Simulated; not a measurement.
Reactions of AlFH₅NSi, SMILES `[NH2][Al]([F])[SiH3]`.

Calculated with an electronic-structure code (gas phase, PBE0-D4/def2-TZVP geometries, no zero-point term in ΔE). CCSD(T)/CBS is the MP2 limit (def2-TZVPP, def2-QZVPP) plus CCSD(T) − MP2 in def2-TZVPP, frozen cores. Functionals use def2-TZVPP. def2 core potentials past Kr. For Br, In outer-core shells are correlated without core-valence functions, which leaves a few kJ/mol of doubt a bond. Scalar relativity is left out up to krypton. One conformer a species, not always the lowest. Close contacts that the SMILES don't draw, and that count in the energies: Br···In 3.07 Å in `[CH3][InH][CH2]Br`.

| reaction | r2SCAN-D4 (kJ/mol) | HF/CBS(def2) (kJ/mol) |
| --- | --- | --- |
| `[NH2][Al]([F])[SiH3]` + `C=CS[SiH2]N` → `C=CS[SiH3]` + `N[SiH2][Al]([NH2])[F]` | 30 | 24 |
| `[NH2][Al]([F])[SiH3]` + `C#CCOC=O` → `O=COC[SiH3]` + `C#[C][Al]([NH2])[F]` | -59 | -70 |
| `[NH2][Al]([F])[SiH3]` + `C[S][AlH][Cl]` → `C[S][Al]([F])[SiH3]` + `[NH2][AlH][Cl]` | -1 | 1 |
| `[NH2][Al]([F])[SiH3]` + `CO[Si](O)([SiH3])Cl` → `C[O][Al]([NH2])[SiH3]` + `O[Si](F)([SiH3])Cl` | 18 | 16 |
| `[NH2][Al]([F])[SiH3]` + `[CH3][InH][CH2]Br` → `[NH2][Al]([F])[Br]` + `[CH3][InH][CH2][SiH3]` | -211 | -229 |
| `[NH2][Al]([F])[SiH3]` + `B[SiH](C)C#C` → `C#[C][Al]([NH2])[F]` + `B[SiH](C)[SiH3]` | -28 | -16 |
| `[NH2][Al]([F])[SiH3]` + `C=C[Si](O)(Cl)Cl` → `[F][Al]([SiH3])[Cl]` + `C=C[Si](N)(O)Cl` | -28 | -39 |
| `[NH2][Al]([F])[SiH3]` + `FCOCS` → `[F][Al]([SiH3])[SH]` + `NCOCF` | -30 | -31 |
| `[NH2][Al]([F])[SiH3]` + `[SiH3][O][AlH][O][SiH3]` → `[NH2][Al]([F])[O][SiH3]` + `[SiH3][O][AlH][SiH3]` | 15 | 11 |
| `[NH2][Al]([F])[SiH3]` + `O=C(O)CS` → `[NH2][Al]([F])[SH]` + `O=C(O)C[SiH3]` | -155 | -164 |

(1) Give the CCSD(T)/CBS values in the same order. (Estimate.)

Largest T1 diagnostic: 0.015, for `O=COC[SiH3]`.

Results:

(1) The program gave: 27, -65, -1, 22, -212, -23, -30, -25, 14, -156 kJ/mol.

Wall-clock times of runs on species here (6 to 13 atoms): PBE0-D4/def2-TZVPP single point (30 runs), 1 to 12 s each on 2 to 4 threads, plus one NVIDIA H100 GPU for 3 of the runs; PBE0-D4/def2-TZVP vibrational analysis (16 runs), 23 s to 3.6 min each on 2 to 4 threads, plus one NVIDIA H100 GPU for one of the runs. They ran on various AMD EPYC, Arm Neoverse and Intel Xeon processors (where recorded). Some hosts and some GPUs were shared, and the program was a development build.
